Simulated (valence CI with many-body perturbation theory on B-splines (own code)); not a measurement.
# Sensitivity of CI+MBPT for Mc LXXXV

Calculated by relativistic CI+MBPT: three valence electrons over a frozen Dirac-Fock core [Ar] 3d10, a basis of 6 s, 6 p, 5 d, 3 f, 1 g functions for each j, with the one-electron correlation potential Σ1 (screened to all orders), the two-electron term Σ2, the three-electron term Σ3, Breit, model QED; selected single and double excitations, second order for the rest, scaled by the run's own slope (own B-spline code, finite nucleus).

The last digits are not significant, and no measured levels were compared; by estimate large intervals hold to a few tenths of a per cent, small ones and those within an open d or f shell to about a per cent. The start configuration was taken from a lighter ion of the sequence.

The reference run has the lowest level (4s^2 4p1/2) J=1/2 and an ionisation energy of 8428.31 eV. Its largest variational space holds 3035 state functions.

Levels are named by their leading jj configuration (3d3/2^4 stands for four electrons in 3d with j = 3/2), which in mixed levels can hold well under half, so a name can repeat and another be missing. Letters in brackets count levels of one name in rising energy.

Changed runs:
A. Davidson tolerance 2e-05 → 0.001
B. size limit of the variational space 10000 → 1500; second order for the rest on → off
C. highest l with Σ1, explicit Σ2 and valence Breit (higher l get mean screening factors) 3 → 2
D. closed core [Ar] 3d10 → [Ar] 3d10 4s1 (bad on purpose)

Excitation energies of the reference run in cm⁻¹, and shifts in cm⁻¹:

| Level | Reference | A | B | C |
| --- | --- | --- | --- | --- |
| (4s 4p1/2^2) J=1/2 | 1757330 | 0 | +0.1 | +20 |
| (4s^2 4p3/2) J=3/2 | 9138470 | 0 | +12 | -16 |
| (4s 4p1/2 4p3/2) J=3/2 [a] | 10670400 | 0 | +18 | -61 |
| (4s 4p1/2 4p3/2) J=5/2 | 10806800 | 0 | +72 | -28 |
| (4s 4p1/2 4p3/2) J=3/2 [b] | 10967500 | 0 | +18 | -13 |
| (4s 4p1/2 4p3/2) J=1/2 | 10993400 | 0 | +0.4 | -7.8 |
| (4s^2 4d3/2) J=3/2 | 11727300 | 0 | +5.5 | +222 |
| (4p1/2^2 4p3/2) J=3/2 | 12720600 | 0 | +9.4 | +4.5 |
| (4s 4p1/2 4d3/2) J=3/2 [a] | 13126800 | 0 | +22 | +13 |
| (4s 4p1/2 4d3/2) J=5/2 | 13263200 | 0 | +37 | +151 |
| (4s^2 4d5/2) J=5/2 | 13289300 | 0 | +16 | +164 |
| (4s 4p1/2 4d3/2) J=1/2 | 13457700 | 0 | +0.3 | +173 |
| Ionisation energy (eV) | 8428.31 | 0 | 0 | -0.0063 |

No effect on these energies: A.

Run D: It gave no result: the perturbation theory needs a core of closed shells. The program said: "the core must hold closed shells only".

Cost: 4 of the runs behind this needed 17 to 23 s of wall time each, on one thread of Arm Neoverse V2. The hosts were shared, so the times are rough.
